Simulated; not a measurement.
Values are calculated unless marked as measured or tabulated.
Nd4+, 56 electrons, occupied as [Xe] 4f1.5 5d0.5 (fractional occupations, a model configuration).

Code: a radial shooting solver on a logarithmic mesh with Libxc functionals. Model: scalar-relativistic Kohn-Sham, PBE, spin-polarised, spherical densities, point nucleus; open shells are filled with parallel spins first (spin-orbit coupling, left out, can overturn this in heavy ions).

Energy parts (Ry):
total: -19241.6442
kinetic: 20481.6547
electron-nucleus: -46509.5552
Hartree: 7226.5331
exchange-correlation: -440.2768

Orbitals (lengths in bohr, moments of r in powers of bohr; r(max) is where P^2 peaks):
| orbital | occ. | eigenvalue (Ry) | <r^4> | r(max) | <r> |
|---|---|---|---|---|---|
| 1s up | 1 | -3194.141 | 1.526e-06 | 0.01510 | 0.02363 |
| 1s down | 1 | -3194.141 | 1.526e-06 | 0.01510 | 0.02363 |
| 2s up | 1 | -520.1315 | 0.0002488 | 0.08550 | 0.1010 |
| 2s down | 1 | -520.1289 | 0.0002488 | 0.08550 | 0.1010 |
| 2p up | 3 | -465.3621 | 0.0001833 | 0.06893 | 0.08881 |
| 2p down | 3 | -465.3602 | 0.0001833 | 0.06893 | 0.08881 |
| 3s up | 1 | -116.3057 | 0.009931 | 0.2438 | 0.2664 |
| 3s down | 1 | -116.2656 | 0.009920 | 0.2438 | 0.2663 |
| 3p up | 3 | -99.03771 | 0.01038 | 0.2388 | 0.2646 |
| 3p down | 3 | -98.99775 | 0.01037 | 0.2388 | 0.2645 |
| 3d up | 5 | -75.07825 | 0.008495 | 0.1962 | 0.2419 |
| 3d down | 5 | -75.04644 | 0.008479 | 0.1962 | 0.2418 |
| 4s up | 1 | -26.49819 | 0.2449 | 0.5639 | 0.6039 |
| 4s down | 1 | -26.39364 | 0.2449 | 0.5638 | 0.6039 |
| 4p up | 3 | -20.80277 | 0.3175 | 0.5879 | 0.6378 |
| 4p down | 3 | -20.69860 | 0.3176 | 0.5878 | 0.6378 |
| 4d up | 5 | -12.69553 | 0.4997 | 0.6141 | 0.6944 |
| 4d down | 5 | -12.59194 | 0.5008 | 0.6140 | 0.6946 |
| 4f up | 1.5 | -3.98257 | 1.954 | 0.6295 | 0.8750 |
| 4f down | 0 | -3.88355 | 2.011 | 0.6298 | 0.8789 |
| 5s up | 1 | -6.28383 | 6.564 | 1.274 | 1.384 |
| 5s down | 1 | -6.21188 | 6.629 | 1.276 | 1.387 |
| 5p up | 3 | -4.74973 | 10.84 | 1.413 | 1.558 |
| 5p down | 3 | -4.68526 | 10.98 | 1.416 | 1.563 |
| 5d up | 0.5 | -2.76117 | 32.27 | 1.761 | 2.013 |
| 5d down | 0 | -2.70954 | 32.86 | 1.767 | 2.023 |
| 6s up | 0 | -2.28680 | 132.0 | 2.825 | 2.973 |
| 6s down | 0 | -2.24638 | 132.1 | 2.830 | 2.973 |
| 6p up | 0 | -1.85291 | 222.9 | 3.232 | 3.387 |

The highest occupied level is 5d up at -37.568 eV. The configuration is held as typed, so some empty levels lie below it. Summed over all electrons, <r^2> = 35.01 bohr^2, which gives a Langevin (diamagnetic) susceptibility term of -27.7 x 10^-6 cm^3/mol. The density falls to 0.001 e/bohr^3 at r = 3.31 bohr.

Cost: the run behind this took 0.35 s of wall time on one thread (processor not recorded).
